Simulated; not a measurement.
The numbers below are computed, except where a source is named.
All-electron atom: I in [Kr] 4d10 5s1 5p6 (not the ground configuration).

Code: a radial shooting solver on a logarithmic mesh with Libxc functionals. Model: scalar-relativistic Kohn-Sham, LDA (Slater exchange, Perdew-Wang correlation), spin-polarised, spherical densities, point nucleus; open shells are filled with parallel spins first (spin-orbit coupling, left out, can overturn this in heavy ions).

Energy parts (eV):
| part | energy |
|---|---|
| total | -193479.270 |
| kinetic | 203038.036 |
| electron-nucleus | -468246.430 |
| Hartree | 76494.647 |
| exchange-correlation | -4765.523 |

Orbitals (lengths in bohr, moments of r in powers of bohr):
orbital  occ.  eigenvalue (eV)     <r^2>
1s up       1        -32949.75  0.001006
1s down     1        -32949.68  0.001006
2s up       1        -5092.997   0.01622
2s down     1        -5092.958   0.01622
2p up       3        -4573.849   0.01283
2p down     3        -4573.809   0.01283
3s up       1        -1028.566    0.1131
3s down     1        -1028.509    0.1131
3p up       3        -860.3213    0.1133
3p down     3        -860.2627    0.1132
3d up       5        -607.6246   0.09872
3d down     5        -607.5702   0.09872
4s up       1        -181.5761    0.6192
4s down     1        -181.4538    0.6187
4p up       3        -128.7523    0.7159
4p down     3        -128.6081    0.7147
4d up       5         -51.7431    0.9961
4d down     5         -51.5097    0.9908
5s up       1         -18.7180     4.247
5s down     0         -18.0225     4.302
5p up       3          -8.0320     6.698
5p down     3          -7.4855     6.951
6s up       0          -0.5587     55.88
6s down     0          -0.5418     57.15

The highest occupied level is 5p down at -7.485 eV. The configuration is held as typed, so some empty levels lie below it. The density falls to 0.001 e/bohr^3 at r = 4.55 bohr.

Timing: the run behind this took 0.25 s (wall time) on one thread (processor not recorded).
